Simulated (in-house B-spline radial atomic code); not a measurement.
Radial electron density of Cf⁷⁺, [Xe] 4f14 5d9 5f5 6s2 6p6 7g1. Method: Dirac-Hartree-Fock, average of configuration, Fermi nucleus of rms radius 5.84348 fm. Calculated with an all-electron radial atomic-structure program (B-spline basis).

Columns: r (bohr), 4πr²n(r) (electrons per bohr), bar.

```
0.000262     5.34 #
0.000336    7.648 ##
0.000431    10.83 ##
0.000553    15.19 ###
0.000709    21.06 #####
0.000909    28.86 #######
 0.00117    39.23 #########
  0.0015    52.22 ############
 0.00192    68.08 ################
 0.00246    86.75 ####################
 0.00316    107.5 #########################
 0.00405    127.9 #############################
  0.0052    145.4 #################################
 0.00667    156.1 ####################################
 0.00855    157.3 ####################################
   0.011    149.7 ##################################
  0.0141    139.7 ################################
   0.018    138.1 ################################
  0.0232    153.3 ###################################
  0.0297    178.7 #########################################
  0.0381    192.8 ############################################
  0.0489    179.4 #########################################
  0.0627      158 ####################################
  0.0804    165.8 ######################################
   0.103    189.2 ###########################################
   0.132    171.2 #######################################
    0.17    126.8 #############################
   0.218    128.8 #############################
   0.279    139.4 ################################
   0.358    97.39 ######################
    0.46    55.66 #############
    0.59    46.84 ###########
   0.756    36.48 ########
    0.97     22.8 #####
    1.24    14.69 ###
     1.6    7.258 ##
    2.05    2.024 
    2.63   0.2404 
    3.37  0.05374 
    4.32   0.1063 
    5.54 0.0004012 
    7.11    0.162 
    9.12   0.1652 
    11.7  0.02245 
      15 0.0004138 
    19.3 6.273e-07 
    24.7 2.388e-11
```

On this grid the curve has 6 maxima, near 0.00855, 0.0381, 0.103, 0.279, 4.32, 9.12 bohr.

The 7g9/2 radial function P(r) = rR(r), positive near the nucleus, with its small component Q(r) (sign convention: Q ≈ (P' + κP/r)/2c):

```json
{"r (bohr)": "0.0804", "P": "0.0006061", "Q": "-3.287e-05"}
{"r (bohr)": "0.132", "P": "0.003491", "Q": "-0.0001659"}
{"r (bohr)": "0.218", "P": "0.01537", "Q": "-0.0006057"}
{"r (bohr)": "0.358", "P": "0.04871", "Q": "-0.00147"}
{"r (bohr)": "0.59", "P": "0.1172", "Q": "-0.002544"}
{"r (bohr)": "0.97", "P": "0.2187", "Q": "-0.003263"}
{"r (bohr)": "1.6", "P": "0.3064", "Q": "-0.003433"}
{"r (bohr)": "2.63", "P": "0.07751", "Q": "-0.001998"}
{"r (bohr)": "4.32", "P": "-0.3258", "Q": "0.001669"}
{"r (bohr)": "7.11", "P": "0.403", "Q": "-0.0005014"}
{"r (bohr)": "11.7", "P": "0.1496", "Q": "-0.0005102"}
{"r (bohr)": "19.3", "P": "0.0007891", "Q": "-3.227e-06"}
```

The run behind this needed 3.4 s on one thread (processor not recorded).
